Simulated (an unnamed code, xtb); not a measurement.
Two isomers of C4H5FO3S

Structure I is `O=C(O)[C@@H]1C[S@](=O)[C@H]1F`, a singlet and structure II is `O=COCC(=S)OCF`, a singlet. Both are isolated molecules in the gas phase, relaxed with B3LYP-D3(BJ)/def2-SVP; each stands in its lowest conformer found.

Estimate E(II) − E(I) at the level CCSD(T)/def2-SVP + ΔMP2/def2-TZVPP.

Calculated at CCSD(T)/def2-SVP + ΔMP2/def2-TZVPP: E(II) − E(I) = −8.1 kcal/mol, so structure II lies lower.

How the difference moves with the method:

```
                             level               geometry  E(II) − E(I) (kcal/mol)  departure from the last row (kcal/mol)  job, with rough time for the two
             B3LYP-D3(BJ)/def2-SVP  B3LYP-D3(BJ)/def2-SVP                     −27.0                                   −18.9                optimisation, 74 s
                       HF/def2-SVP  B3LYP-D3(BJ)/def2-SVP                     −42.7                                   −34.6           part of the CCSD(T) run
                      MP2/def2-SVP  B3LYP-D3(BJ)/def2-SVP                     −27.9                                   −19.8           part of the CCSD(T) run
                  CCSD(T)/def2-SVP  B3LYP-D3(BJ)/def2-SVP                     −30.8                                   −22.7                      single point
CCSD(T)/def2-SVP + ΔMP2/def2-TZVPP  B3LYP-D3(BJ)/def2-SVP                      −8.1                                                     single point, 2.6 min
```

As drawn, II has 3 C–O, 1 C=S, 1 C–H in place of 2 C–C, 2 C–S, 1 O=S, 1 O–H. Structure I has a 4-membered ring, II no ring.

None of the levels shown reverses the order. The largest departure from CCSD(T)/def2-SVP + ΔMP2/def2-TZVPP is that of HF/def2-SVP, 34.6 kcal/mol. Levels run at GFN2-xTB geometries aren't shown. The last row adds to CCSD(T) the change of the MP2 difference between the two basis sets, here +22.7 kcal/mol, a large step that makes the value less sure.

With thermal terms from frequencies at re-optimised GFN2-xTB minima (ideal gas, soft modes damped towards free rotors, one conformer each, 298.15 K, 1 atm): the zero-point term adds −0.4 kcal/mol; ΔH is −8.1 and ΔG −9.3 kcal/mol.

The correlated steps freeze 13 core orbitals. Mirror images aren't counted in ΔG. Run with the unnamed code, xtb 6.7.1; the last row on 4 threads of Arm Neoverse V1 on a shared host.

Wall time of the runs with 14 atoms in the input: unnamed code (10 runs), 0.28 to 67 s each. They ran on 4 threads of Arm Neoverse V1. The machines were shared, so the times are rough. The unnamed code was a development build.
